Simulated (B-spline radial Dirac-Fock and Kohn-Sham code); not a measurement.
**Compton profile of Fm⁷¹⁺**

System: the Fm⁷¹⁺ ion, [Ar] 3d10 4s1.

Method: the impulse approximation on Dirac-Fock orbitals of the configuration average with a finite nucleus. Computed with a B-spline atomic structure program. pz is in atomic units of momentum; subshell profiles are per electron, for a selection of subshells; open shells are spread over both j values by their weights.

```
 pz   J total   J 3s1/2   J 3d3/2   J 3d5/2   J 4s1/2
  4    0.6624    0.0410    0.0210    0.0218    0.0435
  5    0.6379    0.0368    0.0210    0.0218    0.0312
  7    0.5901    0.0276    0.0209    0.0217    0.0160
 10    0.5196    0.0155    0.0203    0.0210    0.0118
 15    0.3841   0.00552    0.0174    0.0176   0.00781
 20    0.2625   0.00402    0.0125    0.0123   0.00231
 30    0.1249   0.00303   0.00456   0.00413   0.00130
 40   0.06470   0.00111   0.00139   0.00116  0.000582
 60   0.02256  0.000142  0.000145  0.000104  5.61e-05
100  0.005808  0.000101  4.35e-06  2.31e-06  3.54e-05
```

Question: What is the peak value J(0), and which subshell contributes most to it?

Answer: J(0) = 0.7232. The 3d5/2 subshell gives the largest part, 18 %.

Mean momentum ⟨p⟩ by subshell (a.u.): 1s1/2 132, 2s1/2 47.0, 2p1/2 60.4, 2p3/2 45.8, 3s1/2 23.5, 3p1/2 27.8, 3p3/2 23.6, 3d3/2 28.1, 3d5/2 26.9, 4s1/2 14.8.
